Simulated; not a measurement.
Starting geometry of a relaxation: [SiBr2]+, multiplicity 4.

```xyz
3

Si     0.0268    -0.0189     0.9753
Br     0.9213    -1.4456    -0.4677
Br    -0.9481     1.4646    -0.5076
```
Charge +1, spin multiplicity 4.

Task: Does this structure survive relaxation with r2SCAN/def2-TZVP, unrestricted, and what comes out?

Result: After 5 energy evaluations the energy has fallen by 1.79 kcal/mol and the intended bonds are there, in a shape that is bent, 88°. The end point (C2v): minimum.

Final geometry:
Distances (Å): Si1–Br2 2.251, Si1–Br3 2.250; angles (°): Br2–Si1–Br3 88.4.

At this level the state lies 77.2 kcal/mol above the end found at multiplicity 2. At the end point <S²> = 3.76. Bonds are judged by distance (1.2 times the sum of covalent radii, 1.32 for bridging hydrogen, 1.5 where pieces are held stiffly; atoms across a flat four-ring of two O, N, S or halogen bridges, and doubly bridged s-block atoms, are not joined).
